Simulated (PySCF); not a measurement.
Highest harmonic wavenumber (cm⁻¹) of eight boron compounds: PBE-D3(BJ) beside PBE0-D3(BJ), computed with PySCF for isolated molecules in the bases named; differences from unrounded values. The eight are the first of their class met in an unordered collection, after screening for sound electronic states; none was chosen by its value. Each level has its own optimised geometry.

```
molecule                           basis  PBE0-D3(BJ)
------------------------------  --------  -----------
C3H5BF2, SMILES C=C(F)B(C)F     def2-SVP         3299
C3H5BN2, SMILES C1N=CB(C=1)N    def2-SVP         3730
C3H3BO2, SMILES C#CB(O)C=O      def2-SVP         3885
C₂H₄BFO₂, SMILES O[C@@H]1COB1F  def2-SVP         3899
C4H8BN, SMILES C1B(CC=C1)N      def2-SVP         3733
C3H7BN2, SMILES C=C=CB(N)N      def2-SVP         3764
C5H6BF, SMILES C#CC(=C)B(C)F    def2-SVP         3490
C₃H₄BFO₂, SMILES FB1C=COCO1     def2-SVP         3251
```

Q: Estimate the PBE-D3(BJ) values and say how PBE-D3(BJ) differs from PBE0-D3(BJ) over the set. (An estimate is asked for; the answer gives what the named calculation found.)

A: 
```
molecule                        PBE-D3(BJ)  difference
------------------------------  ----------  ----------
C3H5BF2, SMILES C=C(F)B(C)F           3204         -94
C3H5BN2, SMILES C1N=CB(C=1)N          3599        -131
C3H3BO2, SMILES C#CB(O)C=O            3706        -179
C₂H₄BFO₂, SMILES O[C@@H]1COB1F        3719        -180
C4H8BN, SMILES C1B(CC=C1)N            3606        -128
C3H7BN2, SMILES C=C=CB(N)N            3643        -120
C5H6BF, SMILES C#CC(=C)B(C)F          3408         -82
C₃H₄BFO₂, SMILES FB1C=COCO1           3157         -94
```
PBE-D3(BJ) lies below PBE0-D3(BJ) in 8 and above it in 0 of the eight; the mean signed difference is -126 and the largest -180 cm⁻¹.
